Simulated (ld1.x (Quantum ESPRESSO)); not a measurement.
# Pseudopotential generation for Ca (Z = 20): TM, PBE, scalar-relativistic.

ld1.x (Quantum ESPRESSO) 7.5 was run on this input:

```
&input
   title='Ca', zed=20., rel=1, dft='PBE', iswitch=3,
   config='[Ar] 3d0 4s2 4p0',
   nld=3, rlderiv=3.50, eminld=-2.0, emaxld=5.0, deld=0.02
 /
 &inputp
   pseudotype=2, tm=.true., lloc=0,
   nlcc=.false.,
   file_pseudopw='Ca.UPF', file_wfcaegen='ae.wfc', file_wfcncgen='nc.wfc', file_beta='beta', file_chi='chi'
 /
3
4P  2  1   0.00   0.00  3.20  3.20  0.0
3D  3  2   0.00   0.00  2.30  2.30  0.0
4S  1  0   2.00   0.00  2.40  2.40  0.0
 &test
   configts(1)='3d0 4s2 4p0'
 /
```

Command:

```bash
ld1.x < Ca.in > Ca.out
```

The program printed (shortened: banner, matrices, multipoles, cross overlaps and the repeated all-electron block are left out):

```
Program LD1 v.7.5
     --------------------------- All-electron run ----------------------------

     Ca
     scalar relativistic calculation

     atomic number is 20.00
     dft =PBE   lsd =0 sic =0 latt =0  beta=0.20 tr2=1.0E-14
     Exchange-correlation= PBE
                           (   1   4   3   4   0   0   0)
     mesh =1169 r(mesh) =  99.90979 a.u. xmin = -7.00 dx = 0.01250
     1 Ry =  13.60569312 eV, c = 137.03599908

     n l     nl                  e(Ry)          e(Ha)          e(eV)
     1 0     1S 1( 2.00)      -290.2763      -145.1381     -3949.4098
     2 0     2S 1( 2.00)       -30.4557       -15.2279      -414.3711
     2 1     2P 1( 6.00)       -24.6029       -12.3014      -334.7390
     3 0     3S 1( 2.00)        -3.4612        -1.7306       -47.0917
     3 1     3P 1( 6.00)        -2.0586        -1.0293       -28.0081
     3 2     3D 1( 0.00)        -0.1431        -0.0715        -1.9466
     4 0     4S 1( 2.00)        -0.2768        -0.1384        -3.7662
     4 1     4P 1( 0.00)        -0.1031        -0.0515        -1.4026

     final scf error:  2.2E-15 reached in  24 iterations

     Etot =   -1360.652303 Ry,    -680.326152 Ha,  -18512.617684 eV

     Ekin =    1369.896479 Ry,     684.948239 Ha,   18638.391102 eV
     Encl =   -3231.492647 Ry,   -1615.746324 Ha,  -43966.697284 eV
     Eh   =     572.906199 Ry,     286.453100 Ha,    7794.785934 eV
     Exc  =     -71.962334 Ry,     -35.981167 Ha,    -979.097437 eV

     normalization and overlap integrals

     s(1S/1S) =  1.000000  <r> =   0.0768  <r2> =    0.0079  r(max) =   0.0500
     s(2S/2S) =  1.000000  <r> =   0.3643  <r2> =    0.1572  r(max) =   0.2987
     s(2P/2P) =  1.000000  <r> =   0.3278  <r2> =    0.1330  r(max) =   0.2477
     s(3S/3S) =  1.000000  <r> =   1.1560  <r2> =    1.5427  r(max) =   0.9918
     s(3P/3P) =  1.000000  <r> =   1.2711  <r2> =    1.9075  r(max) =   1.0427
     s(3D/3D) =  1.000000  <r> =   2.3741  <r2> =    7.9611  r(max) =   1.2735
     s(4S/4S) =  1.000000  <r> =   4.0202  <r2> =   18.5504  r(max) =   3.4187
     s(4P/4P) =  1.000000  <r> =   5.4077  <r2> =   34.0718  r(max) =   4.3897

     ------------------------ End of All-electron run ------------------------

     --------------------- Generating NC pseudopotential ---------------------

      Generating local pot.: lloc=0, matching radius rcloc =   2.4000

      Wfc   4P  rcut= 3.172  Using Troullier-Martins method

      Wfc   3D  rcut= 2.292  Using Troullier-Martins method

     ------------------- End of pseudopotential generation -------------------

     Computing logarithmic derivative in   3.48350
     Computing logarithmic derivative in   3.48350
     Computing the partial wave expansion
       no projector for channel:   0
     R is outside the sphere for l=    1 j= 0.00
     R is outside the sphere for l=    2 j= 0.00

     ---------------------- Testing the pseudopotential ----------------------

     Ca
     scalar relativistic calculation

     atomic number is 20.00   valence charge is  2.00
     dft =PBE   lsd =0 sic =0 latt =0  beta=0.20 tr2=1.0E-14
     mesh =1169 r(mesh) =  99.90979 xmin = -7.00 dx = 0.01250

     n l     nl             e AE (Ry)        e PS (Ry)    De AE-PS (Ry)
     3 2     3D   1( 0.00)       -0.14307       -0.14307       -0.00000
     1 0     4S   1( 2.00)       -0.27681       -0.27681       -0.00000
     2 1     4P   1( 0.00)       -0.10309       -0.10309       -0.00000

     eps = 2.6E-15  iter = 15

     Etot =   -1360.652303 Ry,    -680.326152 Ha,  -18512.617684 eV
     Etotps =    -1.300709 Ry,      -0.650354 Ha,     -17.697047 eV

     Ekin =       0.328828 Ry,       0.164414 Ha,       4.473934 eV
     Encl =      -2.008578 Ry,      -1.004289 Ha,     -27.328098 eV
     Ehrt =       0.896825 Ry,       0.448413 Ha,      12.201930 eV
     Ecxc =      -0.517784 Ry,      -0.258892 Ha,      -7.044813 eV

     ---------------------- End of pseudopotential test ----------------------
```

Generation and configuration tests took about 0.96 s on one core of a shared server CPU.
